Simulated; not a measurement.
## Nudged elastic band run: CH4Cl2Sn

Input file:

```yaml
crystal:
  periodic: [false, false, false]
  atoms:
    - { symbol: Sn, position_ang: [0.200332, -0.053407, 0.52906] }
    - { symbol: H, position_ang: [-0.472804, -0.259397, 2.104123] }
    - { symbol: C, position_ang: [2.337327, 0.040229, 0.275996] }
    - { symbol: H, position_ang: [2.787862, -0.906635, 0.629109] }
    - { symbol: H, position_ang: [2.552021, 0.18205, -0.79956] }
    - { symbol: H, position_ang: [2.736108, 0.893803, 0.856223] }
    - { symbol: Cl, position_ang: [-0.724695, 1.945452, -0.356368] }
    - { symbol: Cl, position_ang: [-0.61135, -1.842096, -0.803882] }
basis:
  gaussian: { orbitals: def2-SVP }
hamiltonian:
  xc: pbe
neb:
  order_check: false
  images: 5
  f_tol: 0.05
  max_iterations: 60
  initial_path: linear
  final_atoms:
    - { symbol: Sn, position_ang: [-1.08960903, -0.15274798, 0.30294988] }
    - { symbol: H, position_ang: [1.87695127, 0.06586425, 1.9476291] }
    - { symbol: C, position_ang: [2.25798227, 0.08497444, 0.90782368] }
    - { symbol: H, position_ang: [1.97853436, -0.84637257, 0.3777184] }
    - { symbol: H, position_ang: [1.85732446, 0.96408488, 0.36627826] }
    - { symbol: H, position_ang: [3.36245897, 0.15865393, 0.9341252] }
    - { symbol: Cl, position_ang: [-0.84940467, 1.71495193, -1.2136643] }
    - { symbol: Cl, position_ang: [-0.58943662, -1.98940989, -1.18815922] }
```

Launched with:

```bash
$ dft run input.yaml --threads 2 --pin off --max-ram 3072MiB --backend cpu --events-out ev --progress --plain --runs-dir out
```

Output, in part (warnings, iteration lines, the closing report on the highest movable image, with atoms numbered from 0):

```
NEB end point (image 0): max|allowed force component| = 1.582e-2 eV/Å (the criterion of neb.relax_end_points is 1.000e-2)
NEB end point (image 6): max|allowed force component| = 1.573e-2 eV/Å (the criterion of neb.relax_end_points is 1.000e-2)
NEB iter   1: max|band force component| = 7.951e0 eV/Å  barrier→ = 4.9488 eV  barrier← = 5.8292 eV  Δτ_max = 0.2000 Å  (193 SCF iters)
NEB iter   2: max|band force component| = 3.252e0 eV/Å  barrier→ = 2.4826 eV  barrier← = 3.3629 eV  Δτ_max = 0.2000 Å  (167 SCF iters)
NEB iter   3: max|band force component| = 2.623e0 eV/Å  barrier→ = 2.2183 eV  barrier← = 3.0986 eV  Δτ_max = 0.2000 Å  (142 SCF iters)
NEB iter   4: max|band force component| = 2.391e0 eV/Å  barrier→ = 2.2268 eV  barrier← = 3.1071 eV  Δτ_max = 0.1910 Å  (137 SCF iters)
NEB iter   5: max|band force component| = 5.204e-1 eV/Å  barrier→ = 1.8457 eV  barrier← = 2.7260 eV  Δτ_max = 0.1988 Å  (140 SCF iters)
NEB iter   6: max|band force component| = 1.703e0 eV/Å  barrier→ = 1.4798 eV  barrier← = 2.3601 eV  Δτ_max = 0.0993 Å  (139 SCF iters)
NEB iter   7: max|band force component| = 2.022e0 eV/Å  barrier→ = 1.5144 eV  barrier← = 2.3947 eV  CI = image 2  Δτ_max = 0.1967 Å  (138 SCF iters)
NEB iter   8: max|band force component| = 2.575e0 eV/Å  barrier→ = 1.9360 eV  barrier← = 2.8163 eV  CI = image 2  Δτ_max = 0.1997 Å  (142 SCF iters)
NEB iter   9: max|band force component| = 1.829e0 eV/Å  barrier→ = 2.5471 eV  barrier← = 3.4274 eV  CI = image 2  Δτ_max = 0.1871 Å  (143 SCF iters)
NEB iter  10: max|band force component| = 1.365e0 eV/Å  barrier→ = 2.7250 eV  barrier← = 3.6053 eV  CI = image 2  Δτ_max = 0.1003 Å  (145 SCF iters)
NEB iter  11: max|band force component| = 1.248e0 eV/Å  barrier→ = 2.6092 eV  barrier← = 3.4895 eV  CI = image 2  Δτ_max = 0.0997 Å  (138 SCF iters)
NEB iter  12: max|band force component| = 9.168e-1 eV/Å  barrier→ = 2.4909 eV  barrier← = 3.3713 eV  CI = image 2  Δτ_max = 0.1932 Å  (134 SCF iters)
NEB iter  13: max|band force component| = 4.614e-1 eV/Å  barrier→ = 2.4035 eV  barrier← = 3.2839 eV  CI = image 2  Δτ_max = 0.1223 Å  (138 SCF iters)
NEB iter  14: max|band force component| = 1.203e-1 eV/Å  barrier→ = 2.3989 eV  barrier← = 3.2792 eV  CI = image 2  Δτ_max = 0.0546 Å  (133 SCF iters)
NEB iter  15: max|band force component| = 9.997e-2 eV/Å  barrier→ = 2.3930 eV  barrier← = 3.2733 eV  CI = image 2  Δτ_max = 0.0300 Å  (134 SCF iters)
NEB iter  16: max|band force component| = 3.777e-2 eV/Å  barrier→ = 2.3925 eV  barrier← = 3.2728 eV  CI = image 2  Δτ_max = 0.0379 Å  (141 SCF iters)
NEB iter  17: max|band force component| = 2.146e-1 eV/Å  barrier→ = 2.3919 eV  barrier← = 3.2722 eV  CI = image 2  Δτ_max = 0.0190 Å  (29 SCF iters)
NEB iter  18: max|band force component| = 2.333e-1 eV/Å  barrier→ = 2.3916 eV  barrier← = 3.2719 eV  CI = image 2  Δτ_max = 0.0380 Å  (142 SCF iters)
NEB iter  19: max|band force component| = 2.536e-1 eV/Å  barrier→ = 2.3910 eV  barrier← = 3.2713 eV  CI = image 2  Δτ_max = 0.0754 Å  (139 SCF iters)
NEB iter  20: max|band force component| = 5.661e-2 eV/Å  barrier→ = 2.3904 eV  barrier← = 3.2707 eV  CI = image 2  Δτ_max = 0.0790 Å  (140 SCF iters)
NEB iter  21: max|band force component| = 5.659e-2 eV/Å  barrier→ = 2.3900 eV  barrier← = 3.2703 eV  CI = image 2  Δτ_max = 0.0366 Å  (139 SCF iters)
NEB iter  22: max|band force component| = 3.458e-2 eV/Å  barrier→ = 2.3897 eV  barrier← = 3.2700 eV  CI = image 2  Δτ_max = 0.0397 Å  (248 SCF iters)
NEB iter  23: max|band force component| = 2.418e-1 eV/Å  barrier→ = 2.3894 eV  barrier← = 3.2697 eV  CI = image 2  Δτ_max = 0.0798 Å  (29 SCF iters)
NEB iter  24: max|band force component| = 2.243e-1 eV/Å  barrier→ = 2.3901 eV  barrier← = 3.2704 eV  CI = image 2  Δτ_max = 0.0792 Å  (139 SCF iters)
NEB iter  25: max|band force component| = 1.212e-1 eV/Å  barrier→ = 2.3889 eV  barrier← = 3.2692 eV  CI = image 2  Δτ_max = 0.0381 Å  (141 SCF iters)
NEB iter  26: max|band force component| = 9.168e-2 eV/Å  barrier→ = 2.3888 eV  barrier← = 3.2692 eV  CI = image 2  Δτ_max = 0.0139 Å  (140 SCF iters)
NEB iter  27: max|band force component| = 5.490e-2 eV/Å  barrier→ = 2.3888 eV  barrier← = 3.2691 eV  CI = image 2  Δτ_max = 0.0082 Å  (142 SCF iters)
NEB iter  28: max|band force component| = 1.689e-2 eV/Å  barrier→ = 2.3888 eV  barrier← = 3.2691 eV  CI = image 2  Δτ_max = 0.0000 Å  (274 SCF iters)
Total energy: -31958.15175158 eV, -1174.4404148572 hartree
Atom 0 at    -0.312959    -0.106364     0.150927 Å, force     0.006672     0.000889     0.000291 eV/Å
Atom 1 at     0.285758     0.103279     1.735841 Å, force    -0.002626     0.000841     0.000313 eV/Å
Atom 2 at     2.026738     0.102621     0.735640 Å, force    -0.005947     0.000489    -0.001746 eV/Å
Atom 3 at     2.427122    -0.873872     0.401769 Å, force     0.001659     0.000462    -0.000510 eV/Å
Atom 4 at     2.322882     0.944977     0.080379 Å, force     0.000567    -0.000093    -0.000198 eV/Å
Atom 5 at     2.322000     0.308317     1.783430 Å, force     0.001394    -0.001458     0.001171 eV/Å
Atom 6 at    -0.259196     1.668308    -1.427866 Å, force    -0.000760    -0.000935     0.000545 eV/Å
Atom 7 at    -0.007543    -2.147268    -1.025419 Å, force    -0.000959    -0.000195     0.000133 eV/Å
Dipole moment:     0.053921     0.057593     0.510866 e Å
```

It converged. The band force fell under the threshold earlier too, but the program's further tests of the path sent the band on. Neighbouring images differ by up to 2.4 eV, so the band resolves the path poorly. Another band between the same ends (5 images) ends at a top of the same energy, where a vibrational analysis finds 1 clearly imaginary mode. The orbitals stay closed-shell, which can raise the energy where a bond breaks towards radicals; this wasn't checked here.

Final band (atoms are numbered from 1 in the order of the input):

```json
{"image": "0", "path coordinate (Å)": "0.00", "energy (kcal/mol)": "0.0", "Sn1–H2 (Å)": "1.73", "Sn1–C3 (Å)": "2.15", "H2–C3 (Å)": "3.37"}
{"image": "1", "path coordinate (Å)": "1.48", "energy (kcal/mol)": "0.0", "Sn1–H2 (Å)": "1.72", "Sn1–C3 (Å)": "2.15", "H2–C3 (Å)": "3.34"}
{"image": "2", "path coordinate (Å)": "2.96", "energy (kcal/mol)": "55.1", "Sn1–H2 (Å)": "1.71", "Sn1–C3 (Å)": "2.42", "H2–C3 (Å)": "2.01"}
{"image": "3", "path coordinate (Å)": "3.59", "energy (kcal/mol)": "12.2", "Sn1–H2 (Å)": "1.94", "Sn1–C3 (Å)": "2.65", "H2–C3 (Å)": "1.37"}
{"image": "4", "path coordinate (Å)": "4.22", "energy (kcal/mol)": "-18.9", "Sn1–H2 (Å)": "2.47", "Sn1–C3 (Å)": "3.17", "H2–C3 (Å)": "1.12"}
{"image": "5", "path coordinate (Å)": "4.84", "energy (kcal/mol)": "-20.2", "Sn1–H2 (Å)": "3.00", "Sn1–C3 (Å)": "3.41", "H2–C3 (Å)": "1.11"}
{"image": "6", "path coordinate (Å)": "5.47", "energy (kcal/mol)": "-20.3", "Sn1–H2 (Å)": "3.40", "Sn1–C3 (Å)": "3.41", "H2–C3 (Å)": "1.11"}
```

Run time: 2 min on 2 threads of Intel(R) Xeon(R) 6975P-C (Granite Rapids) (shared host), peak memory 0.15 GiB.
